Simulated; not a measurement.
Program: an electronic-structure code. Geometries: PBE0-D4/def2-TZVP. ΔE: electronic, gas phase. CCSD(T)/CBS adds triple-zeta CCSD(T) − MP2 to the extrapolated MP2 energy (def2 sets, frozen cores). This one scheme is used for every species. For Ga outer-core shells are correlated without core-valence functions, which leaves a few kJ/mol of doubt a bond. Scalar relativity is left out up to krypton. Each species was taken in one conformer, which may not be the lowest.

Consider the ligand exchange at a Ga–S bond: `[CH3][GaH][S]S` + NH₃ → `[CH3][GaH][NH2]` + `SS`.

```tsv
species	CCSD/def2-TZVPP energy (Eh)
`[CH3][GaH][S]S`	-2759.96731
NH₃	-56.46834
`[CH3][GaH][NH2]`	-2019.77412
`SS`	-796.64462
```

Task: Work out ΔE.

Result: ΔE = (-2019.77412) + (-796.64462) − (-2759.96731) − (-56.46834) = 0.01691 Eh = +10.6 kcal/mol. CCSD(T)/CBS gives +11.5 kcal/mol.

Largest T1 diagnostic among the species: 0.013.

In def2-TZVPP, CCSD(T) changes the Hartree–Fock value by +0.8 kcal/mol (the triples alone add +0.6 kcal/mol) and MP2 changes it by +1.4 kcal/mol. The D4 term adds +1.8 kcal/mol with B3LYP and +1.0 kcal/mol with PBE0; it sums over pairs of atoms, weighted by their polarisabilities, and B3LYP, whose exchange is more repulsive, gets the larger term.

B3LYP here is the variant with VWN-RPA as its local correlation; programs differ in this.

Wall times of runs on species here (4 to 9 atoms): PBE0-D4/def2-TZVPP single point (4 runs), 0.46 to 3.5 s each; CCSD(T)/def2-TZVPP single point (4 runs), 1.6 s to 2 min each. They ran on 2 to 4 threads of various AMD EPYC and Arm Neoverse processors (where recorded). Some hosts were shared, so the times are rough. The program was a development build.
